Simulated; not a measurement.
The O5–H6 bond of AlFH4O (SMILES O.[F][AlH2]) is stretched (multiplicity 1, the rest rigid).
Geometry at rest (charge 0, multiplicity 1):
```
atom    x (Å)    y (Å)    z (Å)
----  -------  -------  -------
Al     0.4708  -0.5505  -0.0393
H      0.8584  -1.3291   1.2753
H      1.4978  -0.3163  -1.2250
F     -1.1562  -0.6343  -0.4752
O      0.2374   1.3678   0.5377
H     -0.7060   1.5620   0.4252
H      0.7352   2.0061   0.0100
```

Cores are frozen in the correlated methods.

Run with an electronic-structure code. Values without a source in brackets are computed.

Energies above the point at 0.970 Å (the B3LYP-D3(BJ) bond length), FIC-MRCISD+Q on CASSCF(4,3)/cc-pV(T+d)Z (kcal/mol): 6.12 at 0.873 Å; 4.98 at 1.067 Å; 130.10 at 3.103 Å.

### Question
Take the last value as the depth D of a Morse curve D(1 − e^(−a(R − R₀)))², fit a and R₀ to the two near points, and test it at 1.309 and 1.697 Å.

### Answer

With D = 130.1, both near points (counted from the curve's value at 0.970 Å) are met by a = 2.14 Å⁻¹ and R₀ = 0.965 Å, so k = 2Da² = 1187 kcal/(mol Å²). The curve then gives 35.3 and 81.3 kcal/mol; the level itself gives 35.4 and 85.4, so Morse is off by -0.1 and -4.1.

Doubts at one or more of the structures used: active orbitals that take no part (FIC-MRCISD+Q on CASSCF(4,3)/cc-pV(T+d)Z).
